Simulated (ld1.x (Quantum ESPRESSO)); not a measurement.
**Pu (Z = 94): what ld1.x (Quantum ESPRESSO) 7.5 does with a changed input**

Command:

```bash
ld1.x < Pu.in > Pu.out
```

Input:

```
&input
   title='Pu', zed=94., rel=1, dft='PBESOL', iswitch=3,
   config='[Rn] 5f6 6d0 7s1.75 7p0',
   nld=4, rlderiv=2.85, eminld=-6.0, emaxld=5.0, deld=0.02
 /
 &inputp
   pseudotype=3, lpaw=.true., tm=.true., lloc=-1, rcloc=6.00,
   nlcc=.true., new_core_ps=.true., rcore=1.20,
   which_augfun='BESSEL', rmatch_augfun=1.25,
   file_pseudopw='Pu.UPF', file_wfcaegen='ae.wfc', file_wfcncgen='nc.wfc', file_beta='beta', file_chi='chi', file_wfcusgen='us.wfc'
 /
8
6S  1  0   2.00   0.00  1.80  2.20  0.0
7S  2  0   1.75   0.00  1.80  2.20  0.0
6P  2  1   6.00   0.00  2.30  2.55  0.0
7P  3  1   0.00   0.00  2.30  2.55  0.0
6D  3  2   0.00   0.00  1.95  2.60  0.0
6D  3  2   0.00   3.40  1.95  2.60  0.0
5F  4  3   6.00   0.00  1.50  1.80  0.0
5F  4  3   0.00   1.20  1.50  1.80  0.0
 &test
   configts(1)='5f6 6s2 6p6 6d0 7s1.75 7p0'
 /
```

Output (end):

```
      Wfc-us  6D rcutus= 2.603  Estimated cut-off energy=    16.45 Ry
      Wfc-us  6D rcutus= 2.603  Estimated cut-off energy=    30.81 Ry
      Wfc-us  5F rcutus= 1.789  Estimated cut-off energy=    49.47 Ry
      Wfc-us  5F rcutus= 1.789  Estimated cut-off energy=    73.16 Ry

     Required augmentation: BESSEL   radius:    1.250000
     Suggested rho cutoff for augmentation:  97.26 Ry

     Estimated PAW energy =-1085.323842 Ryd

     ------------------- End of pseudopotential generation -------------------

     Computing logarithmic derivative in   2.85901

       Warning: n=1, l=0 expected 0 nodes, found 1
       Setting wfc to zero for this iteration
       (This warning will only be printed once per wavefunction)

       Zero norm: self consistency problem; state:  2 (l=  0, j=0.0)

       Warning: n=4, l=3 expected 0 nodes, found 1
       Setting wfc to zero for this iteration
       (This warning will only be printed once per wavefunction)

       Zero norm: self consistency problem; state:  1 (l=  3, j=0.0)
       Zero norm: self consistency problem; state:  2 (l=  0, j=0.0)

       Warning: n=2, l=1 expected 0 nodes, found 1
       Setting wfc to zero for this iteration
       (This warning will only be printed once per wavefunction)

       Warning: n=2, l=0 expected 1 nodes, found 2
       Setting wfc to zero for this iteration
       (This warning will only be printed once per wavefunction)

       Zero norm: self consistency problem; state:  5 (l=  0, j=0.0)

 %%%%%%%%%%%%%%%%%%%%%%%%%%%%%%%%%%%%%%%%%%%%%%%%%%%%%%%%%%%%%%%%%%%%%%%%%%%%%%
     Error in routine new_paw_hamiltonian (1):
     negative rho
 %%%%%%%%%%%%%%%%%%%%%%%%%%%%%%%%%%%%%%%%%%%%%%%%%%%%%%%%%%%%%%%%%%%%%%%%%%%%%%

     stopping ...
```

This input was made by a single change from one that runs to its end. What was changed?

The change: rcloc set to 6.00 bohr. The program stops in the test that follows the generation: "new_paw_hamiltonian: negative rho".

Cost: of two timed runs behind this (1 unconverged or failed), the shorter lasted 1.4 s of wall time and the longer 4 s, on one thread (processor not recorded).
